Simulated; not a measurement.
`[BH2][SnH2][C]#C` + `FC1C=N1` → `BC1C=N1` + `C#[C][SnH2][F]` at 700 K and 1 bar (formal exchange of groups at a B–Sn bond).

Computed with an electronic-structure code on PBE0-D4/def2-TZVP structures; ΔE is electronic, products minus reactants. CCSD(T)/CBS adds triple-zeta CCSD(T) − MP2 to the extrapolated MP2 energy (def2 sets, frozen cores). def2 core potentials past Kr. For Sn outer-core shells are correlated without core-valence functions, which leaves a few kJ/mol of doubt a bond.

| species | CCSD(T)/CBS energy (Eh) | H − E (kJ/mol) | S (J/(mol·K)) |
| --- | --- | --- | --- |
| `[BH2][SnH2][C]#C` | -317.81248 | 211.0 | 464.3 |
| `FC1C=N1` | -231.70883 | 142.1 | 326.3 |
| `BC1C=N1` | -157.89968 | 201.1 | 360.6 |
| `C#[C][SnH2][F]` | -391.67763 | 152.2 | 420.8 |

H − E and S are ideal-gas, rigid-rotor, harmonic terms from PBE0-D4/def2-TZVP, for one conformer and one mirror image of each species. 1 Eh = 2625.50 kJ/mol, R = 8.31446 J/(mol·K).

By hand: ΔE, ΔH, ΔS and ΔG.

ΔE = (-157.89968) + (-391.67763) − (-317.81248) − (-231.70883) = -0.05600 Eh = -147.0 kJ/mol. Δ(H − E) = 201.1 + 152.2 − 211.0 − 142.1 = 0.2, so ΔH = -146.8 kJ/mol. ΔS = 360.6 + 420.8 − 464.3 − 326.3 = -9.2 J/(mol·K). ΔG = -146.8 − 700 × (-9.2)/1000 = -140.4 kJ/mol.

By hand: the equilibrium constant, and the temperature at which ΔG would vanish if ΔH and ΔS stayed fixed.

log₁₀ K = −ΔG/(RT ln 10) = 10.5. ΔG = 0 at ΔH/ΔS = 15957 K, far beyond where these terms or the molecules hold.

The number of gas molecules stays the same, so ΔS is small and ΔH decides. A doubt of 5 kJ/mol in ΔE shifts log₁₀ K by 0.4 here. Other conformers and mirror images would add mixing entropy, several J/(mol·K) or more a flexible species. These are equilibria of isolated gas molecules and say nothing of rates. Largest T1 diagnostic: 0.014 (customary marks: 0.02 for closed shells, 0.045 for open ones).

Wall-clock times of runs on species here (6 to 9 atoms): PBE0-D4/def2-TZVP relaxation (4 runs), 13 to 35 s each; PBE0-D4/def2-TZVP vibrational analysis (4 runs), 44 s to 3.2 min each. They ran on 2 threads of Arm Neoverse V1 or Arm Neoverse V2 (where recorded). Some hosts were shared, so the times are rough. The program was a development build.
